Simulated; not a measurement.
Question: All-electron atom: Lr15+ in [Rn] 7s2 (not the ground configuration). Method: Dirac Kohn-Sham, PBE, spin-unpolarised, spherical densities, finite nucleus; Fermi nuclear charge, rms radius 5.95 fm (estimated from 0.836 A^(1/3) + 0.57 fm); computed with a radial shooting solver on a logarithmic mesh with Libxc functionals. Some entries of the table are withheld. Estimate them.

orbital  occ.  eigenvalue (Ry)  <r> (bohr)
1s1/2       2        -11290.42     0.01143
2s1/2       2              (1)     0.04705
2p1/2       2        -2161.593     0.03733
2p3/2       4        -1659.776     0.04919
3s1/2       2        -602.4599      0.1234
3p1/2       2        -571.2360      0.1149
3p3/2       4        -452.2215      0.1360
3d3/2       4        -403.2392         (2)
3d5/2       6        -380.9469         (3)
4s1/2       2        -182.8857      0.2652
4p1/2       2        -168.1449      0.2616
4p3/2       4        -135.2566      0.3011
4d3/2       4        -112.0941      0.2938
4d5/2       6        -106.3507      0.3049
4f5/2       6        -75.93901      0.2855
4f7/2       8        -74.30457      0.2907
5s1/2       2        -62.55460      0.5274
5p1/2       2              (4)         (5)
5p3/2       4              (6)         (7)
5d3/2       4        -37.47585      0.6460
5d5/2       6        -35.99591      0.6666
6s1/2       2        -26.43464      0.9888
6p1/2       2        -23.88003       1.033
6p3/2       4        -21.03366       1.152
6d3/2       0        -17.30394       1.268
6d5/2       0        -16.85854       1.300
7s1/2       2              (8)       1.687
7p1/2       0        -13.13326       1.771
7p3/2       0        -11.98942       1.931

Answer: 
(1) 2s1/2 eigenvalue (Ry): -2227.711
(2) 3d3/2 <r> (bohr): 0.1165
(3) 3d5/2 <r> (bohr): 0.1225
(4) 5p1/2 eigenvalue (Ry): -56.22862
(5) 5p1/2 <r> (bohr): 0.5388
(6) 5p3/2 eigenvalue (Ry): -46.96018
(7) 5p3/2 <r> (bohr): 0.6110
(8) 7s1/2 eigenvalue (Ry): -14.27045

Timing: the calculation behind this took 0.2 s on one thread (processor not recorded).
